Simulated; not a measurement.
All-electron atom: Al2+ in [He] 2s2 2p4 3s1 3d2 (not the ground configuration).

Method: scalar-relativistic Kohn-Sham, PBE, spin-unpolarised, spherical densities, point nucleus; computed with a radial shooting solver on a logarithmic mesh with Libxc functionals.

Energy parts (hartree):
part                      energy
total                 -234.45740
kinetic                234.97452
electron-nucleus      -540.90189
Hartree                 87.72035
exchange-correlation   -16.25039

Orbitals (lengths in bohr, moments of r in powers of bohr; r(max) is where P^2 peaks):
orbital  occ.  eigenvalue (hartree)   r(max)
1s          2             -58.59815  0.07834
2s          2              -6.20847   0.4802
2p          4              -4.87089   0.4054
3s          1              -1.22400    1.637
3d          2              -0.53877    1.950

The highest occupied level is 3d at -14.661 eV. Summed over all electrons, <r^2> = 19.96 bohr^2, which gives a Langevin (diamagnetic) susceptibility term of -15.8 x 10^-6 cm^3/mol. The density falls to 0.001 e/bohr^3 at r = 4.02 bohr.

The calculation behind this took 0.05 s of wall time on one thread of Arm Neoverse V2. The host was shared with other jobs.
